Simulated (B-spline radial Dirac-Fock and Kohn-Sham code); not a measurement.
Calculated with a radial atomic solver, using multi-electron Dirac-Fock with separately optimised hole states, Breit and Lamb-shift corrections added in first order. Electron correlation is not included.

**Question.** Identify the element and charge state from the binding energies below (tabulated ground configuration; the least bound level is included).

| level | binding energy (eV) |
| --- | --- |
| L2 | 26903.1 |
| M1 | 7478.7 |
| M2 | 7048.8 |
| M4 | 5018.1 |
| N4 | 1331.8 |
| O3 | 526.6 |
| P2,3 | 229.2 |

**Answer.** Fm¹³⁺: Z = 100 with 87 electrons, [Xe] 4f14 5d10 5f5 6s2 6p2.

**Question.** Identify the element and charge state from the binding energies below (tabulated ground configuration; the least bound level is included).

```
level  binding energy (eV)
   1s              73181.4
   2s              17867.1
   2p              16812.8
```

**Answer.** Hf⁶⁷⁺: Z = 72 with 5 electrons, [He] 2s2 2p1. The hydrogen-like estimate √(E/Ry) = 73.3 for the K level lies 1.3 above Z (screening lowers it, relativity raises it); the outermost level, at 16812.8 eV, points to the charge.

**Question.** Identify the element and charge state from the binding energies below (tabulated ground configuration; the least bound level is included).

```
level  binding energy (eV)
   2s              25815.8
2p1/2              24941.1
3p1/2               7197.2
3d3/2               5478.7
4p1/2               2694.8
4d3/2               2099.8
   4f               1661.8
```

**Answer.** Cm³⁷⁺: Z = 96 with 59 electrons, [Kr] 4d10 4f13.

**Question.** An atom or ion in its tabulated ground configuration has these computed binding energies (the last is its least bound level). Which is it?

```
level  binding energy (eV)
    K              27187.0
   L3               4006.9
   M1               1217.5
   M2               1098.1
   M3               1062.4
   M4                856.5
 N2,3                443.5
```

**Answer.** Cd¹⁷⁺: Z = 48 with 31 electrons, [Ar] 3d10 4s2 4p1. The hydrogen-like estimate √(E/Ry) = 44.7 for the K level lies 3.3 below Z (screening lowers it, relativity raises it); the outermost level, at 443.5 eV, points to the charge.

**Question.** Identify the element and charge state from the binding energies below (tabulated ground configuration; the least bound level is included).

```
level  binding energy (eV)
   1s             122127.0
3p1/2               5900.8
4p1/2               1729.7
4d3/2               1189.8
4f7/2                762.4
   5s                679.3
   5d                421.5
```

**Answer.** Pu¹⁷⁺: Z = 94 with 77 electrons, [Xe] 4f14 5d9. The hydrogen-like estimate √(E/Ry) = 94.7 for the K level lies 0.7 above Z (screening lowers it, relativity raises it); the outermost level, at 421.5 eV, points to the charge.
